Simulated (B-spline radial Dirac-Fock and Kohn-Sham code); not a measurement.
**Subshell cross sections of Xe⁶⁺, photon energy 1270 eV**

System: xenon as Xe⁶⁺ in the configuration [Kr] 4d10 5s2.

Calculated with a radial atomic solver, using Dirac-Hartree-Slater photoionisation with all multipoles and Dirac-Fock thresholds. The asymmetry parameter β is from the dipole term alone. Kinetic energies are from the vacuum level.

The last column is dσ/dΩ = σ/(4π) · [1 − (β/2) P₂(cos θ)] at θ = 0° from the beam of unpolarised light.

```csv
subshell,electrons,binding (eV),kinetic (eV),σ (kb),β,dσ/dΩ (kb/sr)
3s,2,1232.0,37.97,64.3,1.98,≈ 0
3p1/2,2,1086.0,184.0,89.5,1.18,2.93
3p3/2,4,1023.8,246.2,197,1.25,5.85
3d3/2,4,769.9,500.1,312,1.05,11.8
3d5/2,6,757.2,512.8,?,?,?
4s,2,301.4,968.6,18.7,1.98,≈ 0
4p1/2,2,247.4,1022.6,21.6,1.68,0.275
4p3/2,4,235.0,1035.0,44.3,1.69,0.547
4d3/2,4,146.4,1123.6,39.4,1.35,1.02
4d5/2,6,144.4,1125.6,57.0,1.34,1.50
5s,2,89.61,1180.4,3.84,1.98,≈ 0
```

**Question.** What are σ and β for 3d5/2?

**Answer.** σ = 454 kb, the largest of all subshells and 35 % of the total, and β = 1.08, which gives dσ/dΩ = 16.6 kb/sr.

Run: 4.0 s of CPU time on 1 thread of Neoverse-V1 (shared host), peak memory 0.35 GiB.
